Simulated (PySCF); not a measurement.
**Computed vibrations of [Tb(OCH3)2]+**

[Tb(OCH3)2]+ (singlet in the valence; each metal's 4f electrons, 8 of them, lie in its core potential, out of spins and levels). PySCF 2.14.0, RKS PBE0, Tb lcecp-1-SVP with ECP54, O def2-SVP, C def2-SVP, H def2-SVP; non-relativistic Hamiltonian with scalar-relativistic core potentials where named; density fitting; no spin-orbit coupling. Central differences of gradients.

```xyz
11

Tb    0.0000    0.0000   -0.4610
O     1.6148    0.0000    0.6594
C     2.5792    0.0000    1.6805
H     3.5908    0.0000    1.2456
H     2.4686    0.8939    2.3142
H     2.4686   -0.8939    2.3142
O    -1.6148    0.0000    0.6594
C    -2.5792    0.0000    1.6805
H    -3.5908    0.0000    1.2456
H    -2.4686   -0.8939    2.3142
H    -2.4686    0.8939    2.3142
```

Run from Python with OMP_NUM_THREADS=2. Where DIIS fails, smearing, a level shift and second-order steps follow.
It took 2 min on 2 threads of Arm Neoverse V1 (shared host).

What are the harmonic wavenumbers and infrared intensities?

Modes are labelled in C2v; negative numbers are unstable modes, those under 60 cm⁻¹ near the noise; a finer grid moves soft modes by up to 10 cm⁻¹.
```json
{"cm⁻¹": "-47", "km/mol": "–", "symmetry": "a2"}
{"cm⁻¹": "-46", "km/mol": "–", "symmetry": "b2"}
{"cm⁻¹": "59", "km/mol": "0.1", "symmetry": "a1"}
{"cm⁻¹": "166", "km/mol": "23.8", "symmetry": "b1"}
{"cm⁻¹": "182", "km/mol": "0.0", "symmetry": "a2"}
{"cm⁻¹": "219", "km/mol": "74.9", "symmetry": "b2"}
{"cm⁻¹": "254", "km/mol": "31.7", "symmetry": "a1"}
{"cm⁻¹": "496", "km/mol": "107.0", "symmetry": "b1"}
{"cm⁻¹": "500", "km/mol": "7.7", "symmetry": "a1"}
{"cm⁻¹": "1165", "km/mol": "71.9", "symmetry": "b1"}
{"cm⁻¹": "1168", "km/mol": "2.8", "symmetry": "b2"}
{"cm⁻¹": "1168", "km/mol": "14.2", "symmetry": "a1"}
{"cm⁻¹": "1169", "km/mol": "0.0", "symmetry": "a2"}
{"cm⁻¹": "1177", "km/mol": "460.4", "symmetry": "b1"}
{"cm⁻¹": "1211", "km/mol": "215.6", "symmetry": "a1"}
{"cm⁻¹": "1462", "km/mol": "16.7", "symmetry": "b1"}
{"cm⁻¹": "1464", "km/mol": "0.2", "symmetry": "a1"}
{"cm⁻¹": "1466", "km/mol": "2.1", "symmetry": "b1"}
{"cm⁻¹": "1468", "km/mol": "12.0", "symmetry": "a1"}
{"cm⁻¹": "1468", "km/mol": "0.0", "symmetry": "a2"}
{"cm⁻¹": "1469", "km/mol": "22.6", "symmetry": "b2"}
{"cm⁻¹": "3048", "km/mol": "45.2", "symmetry": "b1"}
{"cm⁻¹": "3048", "km/mol": "26.6", "symmetry": "a1"}
{"cm⁻¹": "3152", "km/mol": "19.4", "symmetry": "b2"}
{"cm⁻¹": "3152", "km/mol": "0.0", "symmetry": "a2"}
{"cm⁻¹": "3154", "km/mol": "9.3", "symmetry": "b1"}
{"cm⁻¹": "3155", "km/mol": "8.5", "symmetry": "a1"}
```

Is this a minimum?

Probably not: 2 unstable, though so soft as to be near the noise; the lowest moves the atoms so:
```
Tb   0.00  0.00  0.00
O    0.00 -0.01  0.00
C    0.00 -0.01  0.00
H    0.00  0.39  0.00
H   -0.26 -0.22  0.25
H    0.26 -0.22 -0.25
O    0.00  0.01  0.00
C    0.00  0.01  0.00
H    0.00 -0.39  0.00
H    0.26  0.22  0.25
H   -0.26  0.22 -0.25
```

An lcecp potential fixes the number of 4f electrons, so in runs with it no electron can move into or out of that shell.
